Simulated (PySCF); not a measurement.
AlH₂O₂, charge +1. Atoms are numbered in the order given.

```xyz
5

Al     0.0000     0.0000     0.0095
O     -0.0611     1.6011    -0.0159
H      0.3157     2.4785     0.0655
O      0.0611    -1.6011    -0.0159
H     -0.3157    -2.4785     0.0655
```
Charge +1, spin multiplicity 1.

Coordinates come from a B3LYP-D3(BJ)/def2-TZVP optimisation. The multiplicity is an assumed one; other spin states were not compared. The isomer is the one that the SMILES or the coordinates give; other isomers of the formula were not compared. The values are those of a single conformer.

Computed with PySCF with PBE0/def2-TZVPD.

Mulliken values depend strongly on the basis, most of all with diffuse functions as here. ESP charges are fitted to the potential on shells at 1.4 to 2.0 van der Waals radii. Atomic charges (e):

| atom | meta-Löwdin | Mulliken | IAO | ESP fit |
|---|---|---|---|---|
| Al1 | 1.63 | 0.71 | 1.72 | 1.58 |
| O2 | -0.74 | -0.23 | -0.80 | -0.80 |
| H3 | 0.42 | 0.38 | 0.44 | 0.51 |
| O4 | -0.74 | -0.23 | -0.80 | -0.80 |
| H5 | 0.42 | 0.38 | 0.44 | 0.51 |
